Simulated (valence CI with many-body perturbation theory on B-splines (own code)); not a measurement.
**Energy levels of Ts⁶⁸⁺**

Calculated by configuration interaction combined with many-body perturbation theory (CI+MBPT): three valence electrons over a frozen Dirac-Fock core [Kr] 4d10, a basis of 8 s, 8 p, 9 d, 9 f, 6 g, 3 h, 2 i functions for each j, with the one-electron correlation potential Σ1, the two-electron term Σ2, the three-electron term Σ3, Breit, model QED; selected CI, second order for the rest, scaled by the run's own slope (own B-spline code, finite nucleus).

The last digits are not significant, and no measured levels were compared; by estimate large intervals hold to a few tenths of a per cent, small ones and those within an open d or f shell to about a per cent. Core correlation moves these levels by up to 14000 cm⁻¹, and in measured spectra 5 to 20 % of such shifts remained as error; rates that hang on mixing are uncertain with them. Only levels of the ground parity were solved; by the run's estimate the other parity begins above the list, which can be wrong where configurations are misplaced. The start configuration was taken from a lighter ion of the sequence.

Levels 1 to 41 of 41, with energies above the lowest level, (4f5/2^3) J=9/2. "Leading %" is the weight of the configuration and term that name the level; weights of strongly mixed levels are sums over their largest components and can fall short. In the jj column 3d3/2^4 stands for four electrons in 3d with j = 3/2. Lifetimes count E1, E2, E3, M1 and M2 decay at the calculated energies, and are blank where another channel may lead or the interval is too uncertain; long ones can be off by a factor of two.

```
No.  Configuration  Term     J  E (cm⁻¹)  Leading %  Lifetime  Second component             Leading jj
  1            4f³   ⁴I°   9/2         0         53                37 % 4f³ ²H°         4f5/2^3 (99 %)
  2            4f³   ²D°   3/2     89061         46                28 % 4f³ ⁴F°         4f5/2^3 (99 %)
  3            4f³   ²F°   5/2    148120         42   27.8 ms      36 % 4f³ ⁴G°         4f5/2^3 (99 %)
  4            4f³   ⁴I°  11/2    437050         84    439 ns      15 % 4f³ ²H°  4f5/2^2 4f7/2 (100 %)
  5            4f³   ²G°   9/2    480060         35    772 ns      34 % 4f³ ⁴I°   4f5/2^2 4f7/2 (99 %)
  6            4f³   ²K°  13/2    514620         62    211 μs      22 % 4f³ ⁴I°   4f5/2^2 4f7/2 (99 %)
  7            4f³   ⁴F°   5/2    517030         62    768 ns      24 % 4f³ ²D°  4f5/2^2 4f7/2 (100 %)
  8            4f³   ²G°   7/2    520160         54   2.70 μs      24 % 4f³ ⁴G°  4f5/2^2 4f7/2 (100 %)
  9            4f³   ⁴F°   3/2    520700         34    813 ns      33 % 4f³ ⁴S°  4f5/2^2 4f7/2 (100 %)
 10            4f³   ²L°  15/2    552900         56                37 % 4f³ ²K°   4f5/2^2 4f7/2 (99 %)
 11            4f³   ⁴G°   7/2    564600         54    622 ns      23 % 4f³ ²F°   4f5/2^2 4f7/2 (99 %)
 12            4f³   ⁴D°   5/2    585450         38    682 ns      30 % 4f³ ²D°   4f5/2^2 4f7/2 (99 %)
 13            4f³   ⁴D°   1/2    586140         68   1.01 μs      32 % 4f³ ²P°  4f5/2^2 4f7/2 (100 %)
 14            4f³   ⁴D°   3/2    586810         41                38 % 4f³ ²D°   4f5/2^2 4f7/2 (99 %)
 15            4f³   ²I°  11/2    588280         45   19.2 μs      43 % 4f³ ²H°  4f5/2^2 4f7/2 (100 %)
 16            4f³   ²H°   9/2    628440         40   40.5 μs      36 % 4f³ ²G°   4f5/2^2 4f7/2 (97 %)
 17            4f³   ²F°   7/2    770120         49   5.80 μs      28 % 4f³ ⁴D°   4f5/2^2 4f7/2 (96 %)
 18            4f³   ⁴I°  13/2    905330         77    286 ns      21 % 4f³ ²K°   4f5/2 4f7/2^2 (99 %)
 19            4f³   ²H°   9/2    953950         41    352 ns      36 % 4f³ ⁴F°  4f5/2 4f7/2^2 (100 %)
 20            4f³   ⁴I°  15/2    965390         44    619 ns      36 % 4f³ ²L°   4f5/2 4f7/2^2 (97 %)
 21            4f³   ²H°  11/2    966490         61    613 ns      22 % 4f³ ⁴G°   4f5/2 4f7/2^2 (99 %)
 22            4f³   ⁴F°   7/2    970740         54    374 ns      39 % 4f³ ²G°  4f5/2 4f7/2^2 (100 %)
 23            4f³   ⁴S°   3/2    983820         43    374 ns      28 % 4f³ ²D°  4f5/2 4f7/2^2 (100 %)
 24            4f³   ⁴G°   9/2   1010000         56    383 ns      25 % 4f³ ²H°   4f5/2 4f7/2^2 (99 %)
 25            4f³   ²D°   5/2   1010800         65    604 ns      24 % 4f³ ⁴F°   4f5/2 4f7/2^2 (99 %)
 26            4f³   ²P°   1/2   1033000         68    595 ns      32 % 4f³ ⁴D°  4f5/2 4f7/2^2 (100 %)
 27            4f³   ²I°  11/2   1034200         40    702 ns      31 % 4f³ ²H°   4f5/2 4f7/2^2 (99 %)
 28            4f³   ²I°  13/2   1036500         83   1.08 μs      17 % 4f³ ²K°  4f5/2 4f7/2^2 (100 %)
 29            4f³   ²L°  17/2   1045500        100   1.18 μs                    4f5/2 4f7/2^2 (100 %)
 30            4f³   ²D°   3/2   1058900         45    342 ns      42 % 4f³ ⁴D°   4f5/2 4f7/2^2 (99 %)
 31            4f³   ²F°   5/2   1073100         46    294 ns      29 % 4f³ ⁴D°  4f5/2 4f7/2^2 (100 %)
 32            4f³   ⁴D°   7/2   1086900         49    498 ns      26 % 4f³ ²F°   4f5/2 4f7/2^2 (96 %)
 33            4f³   ²G°   9/2   1124100         67    941 ns      29 % 4f³ ²H°   4f5/2 4f7/2^2 (98 %)
 34            4f³   ²G°   7/2   1159900         50    864 ns      40 % 4f³ ²F°   4f5/2 4f7/2^2 (98 %)
 35            4f³   ²F°   5/2   1269700         75    616 ns      19 % 4f³ ²D°   4f5/2 4f7/2^2 (95 %)
 36            4f³   ⁴I°  15/2   1396700         49    290 ns      43 % 4f³ ²K°         4f7/2^3 (98 %)
 37            4f³   ²G°   9/2   1441000         49    282 ns      29 % 4f³ ⁴F°         4f7/2^3 (99 %)
 38            4f³   ²H°  11/2   1470600         50    281 ns      36 % 4f³ ⁴G°         4f7/2^3 (99 %)
 39            4f³   ²D°   3/2   1479000         42    276 ns      39 % 4f³ ²P°        4f7/2^3 (100 %)
 40            4f³   ²D°   5/2   1567600         46    274 ns      36 % 4f³ ²F°         4f7/2^3 (95 %)
 41            4f³   ²F°   7/2   1616000         60    229 ns      19 % 4f³ ²G°         4f7/2^3 (97 %)
```

The ionisation energy to 4f² ³H4 of the next ion comes out as 4787.4 eV. All 41 levels together are meant to be complete up to 1680600 cm⁻¹.

Cost: the run behind this took 1.8 min of wall time on one thread of Intel Xeon at 2.3 GHz. The host was shared with other jobs, which can slow a run.
